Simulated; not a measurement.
Species: Ds. Configuration: [Rn] 5f14 6d9 7s1 (a chosen configuration; the ground configuration is not known). All-electron calculation, scalar-relativistic Kohn-Sham, revPBE, spin-polarised, spherical densities, point nucleus; open shells are filled with parallel spins first (spin-orbit coupling, left out, can overturn this in heavy ions). Program: a radial shooting solver on a logarithmic mesh with Libxc functionals.

X-ray form factor f0, the Fourier transform of the density (f0(0) = 110):

| sin(theta)/lambda (1/angstrom) | f0 (electrons) |
|---|---|
| 0.05 | 108.586 |
| 0.1 | 104.848 |
| 0.15 | 99.832 |
| 0.2 | 94.425 |
| 0.25 | 89.120 |
| 0.3 | 84.119 |
| 0.4 | 75.194 |
| 0.5 | 67.612 |
| 0.6 | 61.179 |
| 0.8 | 51.043 |
| 1 | 43.622 |
| 1.25 | 36.916 |
| 1.5 | 31.893 |
| 2 | 24.091 |

Time and hardware: the calculation behind this needed 0.43 s (wall time) on one thread (processor not recorded).
